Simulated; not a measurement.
Calculated with an electronic-structure code (gas phase, PBE0-D4/def2-TZVP geometries, no zero-point term in ΔE). CCSD(T)/CBS is the MP2 limit (def2-TZVPP, def2-QZVPP) plus CCSD(T) − MP2 in def2-TZVPP, frozen cores. Functionals use def2-TZVPP. B3LYP here is the variant with VWN-RPA as its local correlation; programs differ in this. Each species was taken in one conformer, which may not be the lowest.

`CCOB(O)O` + `O[Si](Cl)(Cl)Cl` → `OB(O)O[Si](Cl)(Cl)Cl` + `CCO`  (ligand exchange at a B–O bond)

`CCOB(O)O`:

Cartesian coordinates in Å:
```
C -1.053 0.206 -1.807
C -0.047 0.508 -0.726
O -0.155 -0.477 0.291
B 0.615 -0.404 1.410
O 1.505 0.618 1.579
O 0.496 -1.366 2.377
H -2.068 0.221 -1.406
H -0.987 0.951 -2.603
H -0.870 -0.779 -2.241
H -0.223 1.500 -0.297
H 0.970 0.506 -1.130
H 1.977 0.545 2.410
H -0.159 -2.027 2.144
```

`O[Si](Cl)(Cl)Cl`:

Cartesian coordinates in Å:
```
O 0.936 0.753 0.615
Si -0.115 -0.276 -0.055
Cl -2.015 0.114 0.547
Cl -0.070 -0.158 -2.083
Cl 0.429 -2.125 0.539
H 0.835 1.691 0.437
```

`OB(O)O[Si](Cl)(Cl)Cl`:

Z-matrix (Å, degrees):
```
Si
Cl 1 2.024
O 1 1.614 2 106.9
Cl 1 2.024 2 109.2 3 120.2
Cl 1 2.024 2 109.2 3 -120.2
B 3 1.378 1 135.2 2 -180.0
O 6 1.360 3 120.0 1 179.9
O 6 1.356 3 119.1 1 -0.1
H 7 0.960 6 112.9 3 -0.0
H 8 0.960 6 112.9 3 180.0
```

`CCO`:

Cartesian coordinates in Å:
```
C -0.826 -0.330 -0.206
C 0.368 0.562 0.052
O 1.350 -0.054 0.860
H -1.585 0.196 -0.791
H -1.276 -0.653 0.736
H -0.536 -1.223 -0.769
H 0.061 1.457 0.599
H 0.802 0.900 -0.900
H 1.642 -0.856 0.419
```

Problem. Is it downhill or uphill in electronic energy at CCSD(T)/CBS, and by how much? (Estimate.)

Solution. The program gave: Uphill: ΔE = +0.03 eV.

Problem. What do these levels give: PBE0-D4, B3LYP-D4, ωB97X-V, ωB97M-V, B2PLYP, PBE, r2SCAN, B3LYP, HF/def2-TZVPP, MP2/def2-TZVPP, SCS-MP2/def2-QZVPP, MP2/CBS(def2)? (An estimate is asked.)

Solution. Computed: PBE0-D4 0.02, B3LYP-D4 0.00, ωB97X-V 0.03, ωB97M-V 0.03, B2PLYP 0.05, PBE 0.06, r2SCAN 0.05, B3LYP 0.05, HF/def2-TZVPP 0.01, MP2/def2-TZVPP 0.03, SCS-MP2/def2-QZVPP 0.03, MP2/CBS(def2) 0.04 eV.

Largest T1 diagnostic among the species: 0.011.

The D4 term adds −0.06 eV with B3LYP and −0.04 eV with PBE0; it sums over pairs of atoms, weighted by their polarisabilities, and B3LYP, whose exchange is more repulsive, gets the larger term.

Wall times of runs on species here (6 to 13 atoms): PBE0-D4/def2-TZVPP single point (4 runs), 2.2 to 6 s each on 2 threads, plus one NVIDIA H100 GPU for 2 of the runs; wB97M-V/def2-TZVPP single point (4 runs), 4 to 20 s each on 2 threads, plus one NVIDIA H100 GPU for 2 of the runs; MP2/def2-QZVPP single point (4 runs), 4.3 to 23 s each on 2 threads, plus one NVIDIA H100 GPU for 2 of the runs; PBE0-D4/def2-TZVP vibrational analysis (2 runs), 63 s to 2.7 min each on 2 threads. The processor was AMD EPYC 7R13 (where recorded). Some hosts and some GPUs were shared with other jobs. The program was a development build.
